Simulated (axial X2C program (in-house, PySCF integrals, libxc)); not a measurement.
# Levels of LiDb⁺ by electron attachment to LiDb²⁺ (EOM-EA-CCSD)

Computed with an axial X2C code built on PySCF integrals: two-component X2C with atomic mean-field Coulomb and Gaunt terms, Gaussian nuclei, basis Db dyall-acv3z, Li dyall-acv3z with contracted cores.

R = 2.931 Å (near the PBE0 minimum at charge 1 of the determinant lowest at the starting distance; the state shown can have its own minimum elsewhere).

Levels of LiDb⁺ obtained by attaching an electron to LiDb²⁺:

| Ω | binding energy (eV) | above lowest (cm⁻¹) | attached spinor | one-particle weight |
| --- | --- | --- | --- | --- |
| 3/2 | 11.865 | 0 | 81% Db dδ, 17% Db dπ | 0.91 |
| 5/2 | 10.883 | 7926 | 99% Db dδ | 0.91 |
| 1/2 | 10.863 | 8086 | 35% Db dπ, 25% Db dσ, 16% Db pσ | 0.92 |
| 3/2 | 10.693 | 9454 | 73% Db dπ, 19% Db dδ | 0.91 |
| 1/2 | 10.468 | 11270 | 40% Db pπ, 20% Db dσ, 18% Db pσ | 0.90 |
| 1/2 | 8.925 | 23719 | 33% Db pσ, 29% Db pπ, 18% Li sσ | 0.85 |
| 3/2 | 8.697 | 25556 | 71% Db pπ, 19% Li pπ, 6% Li dπ | 0.74 |

Q: Take the first Ω = 1/2 and Ω = 3/2 rows of π character: how far apart are they, and which lies lower?

A: E(3/2) − E(1/2) = 9454 − 8086 = 1368 cm⁻¹ at EOM-EA-CCSD: regular, Ω = 1/2 lower. Splittings at this level can be off by ten to twenty per cent.

This point took 16 s on 1 thread of Arm Neoverse V2, on a shared host.

Reference electrons by ω block (each with its −ω partner): 1/2: 29, 3/2: 15, 5/2: 7, 7/2: 2. 12 electrons of LiDb²⁺ correlated (inner shells frozen), 92 natural virtual spinors (a truncated set); levels can be off by some tenths of an eV. Roots sought by Ω: (1/2: 5, 3/2: 4, 5/2: 2, 7/2: 1); the list ends where they run out and leaves out roots under 60 % one-particle weight. The solver can skip a root, and states that need a further excitation, which the method places far too high, are missing though they may lie low or lowest. T1 of the reference 0.015 (Lee–Taylor). The reference was not checked to be the lowest state of its species. Number of frozen shells: Db 5 s, 4 p, 3 d, 2 f; Li 1 s. Large amplitudes in the reference (orbital relaxation or multireference character) lower the reliability.
